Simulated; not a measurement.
System: SiH2ICl, charge 0, singlet. SiH2ICl (SMILES [SiH2](I)Cl).
B3LYP-D3(BJ)/def2-TZVP minimum from the program:
```
Si
H 1 1.4715
H 1 1.4715 2 112.32
Cl 1 2.0555 2 108.43 3 -119.80
I 1 2.4456 2 108.42 3 119.78
```

Wanted: atomisation energy (electronic, to ground-state atoms), in kJ/mol. UHF or UKS for unpaired electrons; spin-orbit terms are left out. Cores are frozen in correlated methods (noble-gas shells, and filled d and f shells in the p block). Past Kr the def2 sets carry scalar-relativistic core potentials. CBS(X,Y): correlation extrapolated as X^-3, Hartree-Fock from the larger set. A bracket is a step between two methods taken in the basis named. For partners of very few electrons the exact lower level stands in for a higher one. Spin-orbit terms, left out, reach several kcal/mol for Br and I, and more for heavier atoms.

CCSD(T)/CBS(def2-TZVPP,def2-QZVPP) + [CCSDT(Q) - CCSD(T)]/def2-SVP gives 1366.8 kJ/mol.

Question: What does PBE/def2-TZVPD give here, and how do the other levels compare?

Answer: PBE gives 1342.5 kJ/mol, 24.3 kJ/mol below it. Differences of the others: r2SCAN/def2-TZVPD -4.9; B3LYP/def2-TZVPD -50.3; PBE0/def2-TZVPD -28.5; wB97M-V/def2-TZVPD -11.7; B2PLYP/def2-TZVPD -45.3; CCSD(T)/CBS(def2-TZVPP,def2-QZVPP) -1.3 kJ/mol.
